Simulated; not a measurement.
CH$_{5}$FInN (`N[CH](F)[InH2]`), relaxed with RKS PBE0-D4/def2-TZVP from a GFN2-xTB geometry. The force threshold is 0.005 eV/Å; the program also tests the step.

The species carries charge 0 and has multiplicity 1. In: def2 effective core potential.

Start:

```xyz
9

N    -1.394    0.249   -0.504
C    -0.055    0.616   -0.458
F     0.226    1.457    0.750
In    1.262   -1.034    0.280
H    -2.041    1.029   -0.584
H    -1.653   -0.320    0.300
H     0.225    1.285   -1.272
H     3.000   -0.979    0.351
H     0.429   -2.304    1.135
```

```
step  energy (eV)  largest force (eV/Å)  largest move (Å)
   1  -10494.7202                 0.610             0.000
   2  -10494.7714                 0.577             0.194
   3  -10494.8048                 0.406             0.079
   4  -10494.8137                 0.187             0.120
   5  -10494.8277                 0.244             0.127
   6  -10494.8316                 0.167             0.057
   7  -10494.8334                 0.190             0.044
   8  -10494.8349                 0.037             0.011
   9  -10494.8352                 0.014             0.021
  10  -10494.8353                 0.016             0.026
  11  -10494.8354                 0.003             0.004
```

End:

```xyz
9

N    -1.328    0.234   -0.548
C    -0.030    0.652   -0.230
F     0.004    1.540    0.901
In    1.265   -1.011    0.354
H    -1.952    0.987   -0.815
H    -1.763   -0.339    0.161
H     0.368    1.250   -1.052
H     2.916   -1.102   -0.126
H     0.522   -2.210    1.356
```

Hardware: 4 threads of an Arm Neoverse V1 on a shared host. Wall time 32 s, peak host memory 0.42 GiB.
